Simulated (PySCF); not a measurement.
Radial density of Db¹⁰⁰⁺ (dubnium, charge +100)

M06-2X, [He] 2s2 2p1, 2P determinant. Computed with PySCF 2.14 in an uncontracted even-tempered set (17 s from 99 bohr⁻², ratio 2.2; 13 p from 130 bohr⁻², ratio 2.2; 5 d from 470 bohr⁻², ratio 2.4; 5 f from 700 bohr⁻², ratio 2.4; 4 g from 1100 bohr⁻², ratio 2.4), with scalar relativity by spin-free X2C-1e.

```
r (bohr)  4πr²ρ (e/bohr)  4πr²(ρα − ρβ)
  0.0150           71.09        10.1569
  0.0253           60.83        19.7068
  0.0425           63.87        19.0757
  0.0716           18.05         5.5537
   0.120          0.5443         0.2083
   0.202       0.0004898         0.0003
```

Densities and radii are taken from the X2C orbitals without a picture-change correction, which distorts them close to the nucleus.

Spin-orbit coupling, absent here, splits the open shell strongly.
